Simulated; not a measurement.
Isolated molecules relaxed with PBE0-D4/def2-TZVP; ΔE leaves out vibrations. CBS: MP2 limit from def2 TZ/QZ plus the TZ coupled-cluster correction, frozen cores. This one scheme is used for every species. For Ge outer-core shells are correlated without core-valence functions, which leaves a few kJ/mol of doubt a bond. Scalar relativity is left out up to krypton. One conformer a species, not always the lowest.

Reaction (redistribution): `N[BH][GeH]([OH])[F]` + `BC` → `[OH][GeH2][F]` + `BCBN`

```
              species  CCSD(T)/def2-TZVPP energy (Eh)
`N[BH][GeH]([OH])[F]`                     -2333.05760
                 `BC`                       -65.79756
      `[OH][GeH2][F]`                     -2252.34396
               `BCBN`                      -146.51431
```

(1) Work out ΔE.

Largest T1 diagnostic among the species: 0.013.

Results:

(1) ΔE = (-2252.34396) + (-146.51431) − (-2333.05760) − (-65.79756) = -0.00311 Eh = -2.0 kcal/mol. CCSD(T)/CBS gives -1.3 kcal/mol.

From PBE to PBE0 (25 % exact exchange), in def2-TZVPP and without D4, ΔE moves by −0.8 kcal/mol.

Wall times of runs on species here: CCSD(T)/def2-TZVPP single point (4 runs), 2.6 s to 3.7 min each. They ran on 2 to 4 threads of AMD EPYC 7R13 or Arm Neoverse V1 (where recorded), plus one NVIDIA H100 GPU for one of the runs. Some shared hosts and GPUs; development build.
